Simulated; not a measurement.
Species: the radium ion Ra55+. Configuration: [Ar] 3d10 4s2 4p3 (the NIST ground configuration).

Method: non-relativistic Kohn-Sham, LDA (Slater exchange, Perdew-Wang correlation), spin-unpolarised, spherical densities, point nucleus; relativity is left out, which matters for an element this heavy; computed with a radial shooting solver on a logarithmic mesh with Libxc functionals.

Energy parts (eV):
part                       energy
total                  -564049.73
kinetic                 563959.52
electron-nucleus      -1221337.85
Hartree                 100749.33
exchange-correlation     -7420.73

Orbitals (lengths in bohr, moments of r in powers of bohr):
| orbital | occ. | eigenvalue (eV) | <1/r> |
|---|---|---|---|
| 1s | 2 | -94579.07 | 87.40 |
| 2s | 2 | -18739.20 | 20.72 |
| 2p | 6 | -18217.76 | 20.76 |
| 3s | 2 | -6751.845 | 8.300 |
| 3p | 6 | -6508.889 | 8.260 |
| 3d | 10 | -6064.736 | 8.183 |
| 4s | 2 | -3384.854 | 4.273 |
| 4p | 3 | -3275.581 | 4.230 |

The highest occupied level is 4p at -3275.6 eV. The electron density at the nucleus is 4.915e+05 e/bohr^3. Virial ratio -V/T = 2.00016.

The run behind this took 0.06 s (wall time) on one thread (processor not recorded).
